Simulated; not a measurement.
The numbers below are computed, except where a source is named.
Species: Ag2+. Configuration: [Kr] 4d8.5 4f0.5 (fractional occupations, a model configuration). Level of theory: Dirac Kohn-Sham, BLYP, spin-unpolarised, spherical densities, finite nucleus; open shells fill j = l - 1/2 first; Fermi nuclear charge, rms radius 4.5454 fm (a radial shooting solver on a logarithmic mesh with Libxc functionals).

X-ray form factor f0, the Fourier transform of the density (f0(0) = 45):

| sin(theta)/lambda (1/angstrom) | f0 (electrons) |
|---|---|
| 0.05 | 44.215 |
| 0.1 | 42.544 |
| 0.15 | 40.384 |
| 0.2 | 37.827 |
| 0.25 | 35.117 |
| 0.3 | 32.468 |
| 0.4 | 27.823 |
| 0.5 | 24.267 |
| 0.6 | 21.646 |
| 0.8 | 18.047 |
| 1 | 15.286 |
| 1.25 | 12.220 |
| 1.5 | 9.694 |
| 2 | 6.665 |

The run behind this took 0.18 s on one thread (processor not recorded).
